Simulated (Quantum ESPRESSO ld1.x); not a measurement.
Te30+, configuration [Ar] 3d4 (the NIST ground configuration).

Method: non-relativistic Kohn-Sham, LDA (Slater exchange, VWN5 correlation), spin-polarised, spherical densities, point nucleus; open shells are filled with parallel spins first; relativity is left out, which matters for an element this heavy; computed with ld1.x of Quantum ESPRESSO 7.5.

Energy parts (eV):
total: -163540.07
kinetic: 163487.29
electron-nucleus: -356859.67
Hartree: 33093.85
exchange-correlation: -3261.54

Orbitals (lengths in bohr, moments of r in powers of bohr):
orbital  occ.  eigenvalue (eV)     <r^2>      <r>
1s up       1       -31717.968  0.001145  0.02926
1s down     1       -31717.567  0.001145  0.02926
2s up       1        -5874.750   0.01843   0.1254
2s down     1        -5860.709   0.01839   0.1252
2p up       3        -5605.513   0.01383   0.1068
2p down     3        -5594.991   0.01378   0.1066
3s up       1        -2047.833    0.1125   0.3146
3s down     1        -2034.174    0.1132   0.3156
3p up       3        -1942.490    0.1050   0.3018
3p down     3        -1927.993    0.1057   0.3029
3d up       4        -1762.460   0.08248   0.2665
3d down     0        -1744.533   0.08326   0.2677
4s up       0        -1016.986    0.4197   0.6115
4s down     0        -1012.586    0.4227   0.6136
4p up       0         -973.033    0.4176   0.6078
4p down     0         -968.488    0.4209   0.6102

The highest occupied level is 3d up at -1762.5 eV. Spin moment in Bohr magnetons: 4. Virial ratio -V/T = 2.00032.

The calculation behind this took 0.66 s on one thread (processor not recorded).
